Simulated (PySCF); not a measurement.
Level of theory: PySCF 2.14.0 with M06-2X/def2-TZVP // B3LYP-D3(BJ)/def2-SVP. All species are isolated molecules in the gas phase. One relaxed conformer stands for a flexible species; it need not be the lowest. Delta-SCF ions had no search for a lower state. Excitations are Tamm–Dancoff values on a coarser integration grid. The basis has no diffuse functions, so Rydberg states are missing or too high.

Reference species: [B(CH3)3(H2S)] (neutral, multiplicity 1).

```
Item                                       Value
--------------------------------------  --------
S1–T1 gap (TDA)                          0.41 eV
vertical ionisation energy (Delta-SCF)  10.15 eV
S1 oscillator strength                     0.000
HOMO–LUMO gap                            9.56 eV
```

Changed species: [B(CH3)3(O(CH3)2)] (adduct with O(CH3)2; the reference has adduct with H2S).

Question: Predict the effect on the S1–T1 gap (TDA), vertical ionisation energy (Delta-SCF), S1 oscillator strength and HOMO–LUMO gap.

Answer: the S1–T1 gap (TDA) drops by 0.03 eV, to 0.38 eV; the vertical ionisation energy (Delta-SCF) drops by 0.32 eV, to 9.83 eV; the S1 oscillator strength is nearly the same; the HOMO–LUMO gap rises by 0.80 eV, to 10.36 eV.
